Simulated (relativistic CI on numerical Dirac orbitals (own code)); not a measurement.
## Energy levels of Cm²⁶⁺

Computed by Dirac-Coulomb-Breit CI, orbitals from a KLI potential per configuration, model QED (radiative potential, 1s self-energy scaled to tabulated hydrogen-like ionisation energies), unscaled Slater integrals (own radial code, finite nucleus).

Configurations in the expansion (outside the closed core [Kr] 4d10 4f14): 5s²5p⁶5d², 5s²5p⁶5d5f, 5s²5p⁵5d³, 5s²5p⁶5d6s, 5s²5p⁶5d5g, 5s5p⁶5d³, 5s²5p⁵5d²5f, 5s²5p⁶5d6p, 5s²5p⁶5f6s, 5s²5p⁵5d²5g, 5s5p⁶5d²5f, 5s²5p⁶6s6p, 5s²5p⁶5d6d, 5s²5p⁵5d²6s, 5s²5p⁶5f5g, 5s5p⁶5d²5g, 5s²5p⁶5d6f, 5s²5p⁶5d7s, 5s²5p⁵5d²6p, 5s²5p⁶5g6p, 5s²5p⁶5d7p, 5s²5p⁶5f², 5s²5p⁵5f³, 5s²5p⁶6s², 5s²5p⁵5f6s², 5s²5p⁶5g², 5s²5p⁵5f5g², 5p⁶5d⁴, 5p⁵5d⁵, 5p⁵5d⁴5f, 5s²5p⁶5f6p, 5s²5p⁵5f²6p, 5s²5p⁶6p², 5s²5p⁵5f6p², 5s²5p⁶5g6s, 5s²5p⁵5f5g6s. Double excitations out of closed p, d and f shells are left out; levels of such configurations are missing from the list, as are those of other unlisted configurations, and high levels can miss mixing partners. These lack a partner that the ground configuration has and come out too high: 5s²5p⁵5d²5g, 5s5p⁶5d²5f, 5s²5p⁵5d²6s, 5s5p⁶5d²5g, 5s²5p⁵5d²6p.

The lowest level is 5s²5p⁶5d² ³F2, with 74 % of that term; Hund's rules for 5s²5p⁶5d² give ³F with J = 2, in agreement.

```tsv
No.	Configuration	Term	J	E (cm⁻¹)	%	Next component (%)	Landé g	Lifetime (s)
1	5s²5p⁶5d²	³F	2	0	74	22 ¹D	0.763	
2	5s²5p⁶5d²	³P	0	43907	72	27 ¹S		3.02e-01
3	5s²5p⁶5d²	³F	3	111584	99	1 5s²5p⁵5d²5f ³F	1.081	3.77e-05
4	5s²5p⁶5d²	³P	2	131703	49	30 ¹D	1.180	7.47e-05
5	5s²5p⁶5d²	³P	1	138411	99	1 5s²5p⁵5d²5f ³P	1.499	7.73e-05
6	5s²5p⁶5d²	¹G	4	138642	67	33 ³F	1.080	6.00e-03
7	5s²5p⁶5d²	³F	4	239960	67	32 ¹G	1.166	2.75e-05
8	5s²5p⁶5d²	³P	2	254909	47	47 ¹D	1.216	2.54e-05
9	5s²5p⁶5d²	¹S	0	306735	73	27 ³P		1.43e-05
10	5s²5p⁵5d³	³D°	2	908635	26	22 ⁵F°	1.116	3.10e-10
11	5s²5p⁵5d³	⁵D°	1	917620	32	21 ⁵F°	1.001	2.46e-10
12	5s²5p⁵5d³	⁵D°	0	926946	58	38 ³P°		2.07e-09
13	5s²5p⁵5d³	³F°	3	935975	24	16 ³G°	1.072	6.14e-10
14	5s²5p⁵5d³	⁵F°	3	998707	35	29 ⁵D°	1.306	4.74e-10
15	5s²5p⁵5d³	⁵S°	2	1010106	33	20 ³P°	1.630	2.63e-10
16	5s²5p⁵5d³	⁵G°	4	1012379	31	29 ⁵F°	1.215	5.66e-10
17	5s²5p⁵5d³	³F°	2	1023287	41	35 ⁵D°	1.041	2.18e-10
18	5s²5p⁵5d³	⁵D°	1	1027931	40	36 ³D°	0.954	1.33e-10
19	5s²5p⁵5d³	³G°	5	1031664	29	28 ³H°	1.175	2.67e-10
20	5s²5p⁵5d³	³G°	3	1034456	44	29 ³F°	1.010	2.46e-10
21	5s²5p⁵5d³	³F°	4	1035437	32	16 ¹G°	1.133	4.09e-10
22	5s²5p⁵5d³	³P°	0	1035729	43	32 ⁵D°		3.35e-10
23	5s²5p⁵5d³	³H°	6	1038354	45	22 ³I°	1.133	1.42e-02
24	5s²5p⁵5d³	³G°	4	1053429	30	18 ³F°	1.109	9.99e-10
25	5s²5p⁵5d³	³D°	2	1056946	31	25 ¹D°	1.202	4.70e-10
26	5s²5p⁵5d³	³S°	1	1057128	34	27 ³P°	1.634	1.25e-10
27	5s²5p⁵5d³	³G°	3	1058121	25	20 ⁵D°	1.172	4.19e-10
28	5s²5p⁵5d³	³G°	5	1076648	32	28 ¹H°	1.092	1.01e-09
29	5s²5p⁵5d³	⁵D°	4	1087105	32	25 ³F°	1.229	1.48e-08
30	5s²5p⁵5d³	³P°	2	1097220	36	19 ³D°	1.292	1.65e-10
```

Energies count from the lowest computed level; ° marks odd parity; lifetimes are radiative, by E1, M1, E2, M2, E3 decay to levels of this space only.

The mean weight of the leading LS term, summed over parents, in these 30 levels is 46 %, and that of the leading jj configuration (from the same eigenvectors) 95 %, so jj coupling describes them better and the LS labels are nominal.

At this charge energies of transitions that change n are usually good to better than 1 %, and those within a shell (Δn = 0) to a few per cent. Terms inside the open d or f shell come out 10 to 20 % too wide with unscaled integrals.

LS names give the leading component of a level, which can be under half, so a name can repeat, a term be missing and a line seem to break the LS rules.

Cost: the calculation behind this took 8.3 s (wall time) on one thread of AMD EPYC 9R45 (Zen 5). The host was shared, so the time is rough.
